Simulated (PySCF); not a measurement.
A mixed set of molecules. Method used: TDDFT wB97X-D/def2-SVPD, vertical, gas phase, core orbitals frozen in the response (PySCF 2.14.0, density-fitted response routines). Geometries: PBE0-D3(BJ)/def2-SVP; one conformer of each isolated species. Triplets are in the Tamm–Dancoff approximation. Relativistic effects are left out although some hold elements past zinc.

**Question.** Rank by computed lowest triplet energy, lowest first.
A. `CC(=O)O[C@@H]1CO[SiH2]C1`
B. `CCCCC=[Se]`
C. `FC(F)(F)Br`
D. `F/C(C(F)(F)F)=C/F`

**Answer.** B (1.67 eV), D (4.26 eV), A (5.46 eV), C (5.60 eV).

```tsv
SMILES	T1 (eV)	S1 (eV)	first f ≥ 0.01 (nm)	HOMO (eV)	LUMO (eV)	S1 mainly
CCCCC=[Se]	1.67	2.10	235	-8.01	-0.64	H→L (100%)
F/C=C(/F)C(F)(F)F	4.26	7.32	169	-10.30	0.94	H→L (87%)
CC(=O)O[C@@H]1CO[SiH2]C1	5.46	5.95	157	-9.90	1.89	H-1→L (61%)
FC(F)(F)Br	5.60	6.35	138	-11.17	0.62	H-1/H→L (≥96%)
```

H and L stand for HOMO and LUMO. A slash joins orbitals within 0.01 eV of each other, whose weights are summed (≥ marks a lower bound).

Time and hardware: 4 timed runs behind this (TDDFT wB97X-D/def2-SVPD; inputs of 5 to 19 atoms) took 19 s to 17 min of wall time each, on one thread of Arm Neoverse N1 or Arm Neoverse V2 (where recorded). Some hosts were shared, so the times are rough.
